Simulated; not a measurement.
Bi4+, 79 electrons, occupied as [Kr] 4d10 4f14 5s2 5p5 5d10 6s1 6p1 (not the ground configuration).

Calculated with a radial shooting solver on a logarithmic mesh with Libxc functionals: non-relativistic Kohn-Sham, PW91, spin-polarised, spherical densities, point nucleus; open shells are filled with parallel spins first (spin-orbit coupling, left out, can overturn this in heavy ions); relativity is left out, which matters for an element this heavy.

Energy parts (Ry):
total: -40188.8057
kinetic: 40179.6239
electron-nucleus: -95323.4726
Hartree: 15694.9919
exchange-correlation: -739.9489

Orbitals (lengths in bohr, moments of r in powers of bohr; <r^-3> diverges for s and p1/2):
\begin{tabular}{lrrrrrr}
orbital & occ. & eigenvalue (Ry) & <r^-3> & <r^2> & <r^4> & <r> \\ \hline
1s up & 1 & -5959.209 & - & 0.0004442 & 4.969e-07 & 0.01823 \\
1s down & 1 & -5959.193 & - & 0.0004442 & 4.969e-07 & 0.01823 \\
2s up & 1 & -1010.161 & - & 0.006880 & 0.00007923 & 0.07663 \\
2s down & 1 & -1010.153 & - & 0.006880 & 0.00007923 & 0.07663 \\
2p up & 3 & -973.4505 & 20380 & 0.005067 & 0.00004944 & 0.06471 \\
2p down & 3 & -973.4381 & 20380 & 0.005067 & 0.00004944 & 0.06471 \\
3s up & 1 & -245.0079 & - & 0.04222 & 0.002646 & 0.1925 \\
3s down & 1 & -244.9985 & - & 0.04222 & 0.002646 & 0.1925 \\
3p up & 3 & -227.4792 & 4495 & 0.03874 & 0.002324 & 0.1831 \\
3p down & 3 & -227.4678 & 4494 & 0.03874 & 0.002324 & 0.1831 \\
3d up & 5 & -194.7360 & 806.7 & 0.02966 & 0.001525 & 0.1595 \\
3d down & 5 & -194.7250 & 806.7 & 0.02966 & 0.001525 & 0.1595 \\
4s up & 1 & -57.85953 & - & 0.1983 & 0.05624 & 0.4197 \\
4s down & 1 & -57.84122 & - & 0.1982 & 0.05619 & 0.4197 \\
4p up & 3 & -50.12148 & 1091 & 0.2019 & 0.05966 & 0.4220 \\
4p down & 3 & -50.10187 & 1091 & 0.2018 & 0.05960 & 0.4219 \\
4d up & 5 & -35.81316 & 175.4 & 0.2081 & 0.06752 & 0.4251 \\
4d down & 5 & -35.79201 & 175.4 & 0.2079 & 0.06739 & 0.4250 \\
4f up & 7 & -16.37158 & 40.78 & 0.2210 & 0.09235 & 0.4313 \\
4f down & 7 & -16.34742 & 40.83 & 0.2205 & 0.09185 & 0.4310 \\
5s up & 1 & -12.73848 & - & 0.9425 & 1.265 & 0.9182 \\
5s down & 1 & -12.65087 & - & 0.9419 & 1.262 & 0.9180 \\
5p up & 3 & -10.06917 & 214.7 & 1.074 & 1.682 & 0.9775 \\
5p down & 2 & -9.98114 & 214.8 & 1.072 & 1.673 & 0.9769 \\
5d up & 5 & -5.65204 & 25.21 & 1.553 & 3.791 & 1.166 \\
5d down & 5 & -5.55757 & 25.35 & 1.540 & 3.717 & 1.162 \\
6s up & 1 & -3.61610 & - & 4.864 & 33.13 & 2.093 \\
6s down & 0 & -3.46596 & - & 4.871 & 33.16 & 2.095 \\
6p up & 1 & -2.91987 & 34.98 & 6.079 & 52.25 & 2.338 \\
6p down & 0 & -2.77088 & 34.83 & 6.072 & 51.80 & 2.338 \\
\end{tabular}

The highest occupied level is 6p up at -39.727 eV. The configuration is held as typed, so some empty levels lie below it. The density falls to 0.001 e/bohr^3 at r = 3.62 bohr. The spin density at the nucleus is 44.81 e/bohr^3 (1s -0.34, 2s 0.10, 3s 0.14, 4s 0.02, 5s -0.07, 6s 44.96). The electron density at the nucleus is 4.112e+05 e/bohr^3. Summed over all electrons, <r^2> = 41.09 bohr^2, which gives a Langevin (diamagnetic) susceptibility term of -32.5 x 10^-6 cm^3/mol. Spin moment in Bohr magnetons: 3.

Run on one thread of a shared host, so times are rough (AMD EPYC 7R43 64-Core Processor): 0.23 s of CPU time, 0.23 s wall, 15 iterations on 2516 mesh points.
